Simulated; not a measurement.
Neutral krypton, 36 electrons, occupied as [Kr].

Method: scalar-relativistic Kohn-Sham, r2SCAN, spin-polarised, spherical densities, finite nucleus; meta-GGA in the generalised Kohn-Sham scheme; Fermi nuclear charge, rms radius 4.1884 fm; computed with a radial shooting solver on a logarithmic mesh with Libxc functionals.

Energy parts (Ry):
| part | energy |
|---|---|
| total | -5581.45682 |
| kinetic | 5709.27462 |
| electron-nucleus | -13462.05760 |
| Hartree | 2365.12470 |
| exchange-correlation | -193.79854 |

Orbitals (lengths in bohr, moments of r in powers of bohr; r(max) is where P^2 peaks):
| orbital | occ. | eigenvalue (Ry) | <1/r> | r(max) |
|---|---|---|---|---|
| 1s | 2 | -1043.269 | 36.76 | 0.02708 |
| 2s | 2 | -138.1034 | 8.180 | 0.1541 |
| 2p | 6 | -121.9422 | 7.984 | 0.1235 |
| 3s | 2 | -19.87659 | 2.706 | 0.4662 |
| 3p | 6 | -14.66919 | 2.548 | 0.4630 |
| 3d | 10 | -6.08780 | 2.270 | 0.4128 |
| 4s | 2 | -1.75999 | 0.8419 | 1.342 |
| 4p | 6 | -0.70933 | 0.6838 | 1.551 |

The highest occupied level is 4p at -9.651 eV. Summed over all electrons, <r^2> = 38.87 bohr^2, which gives a Langevin (diamagnetic) susceptibility term of -30.8 x 10^-6 cm^3/mol. For comparison, the ionisation energy in NIST's Atomic Spectra Database is 14.000 eV (measured). In exact Kohn-Sham theory the highest level is minus the ionisation energy, but local and semilocal functionals leave it too shallow, through self-interaction and a potential that decays too fast; potentials with the right tail come closer. The electron density at the nucleus is 5.01e+04 e/bohr^3 (large components only). The density falls to 0.001 e/bohr^3 at r = 4.01 bohr.

The calculation behind this took 0.15 s of wall time on one thread (processor not recorded).
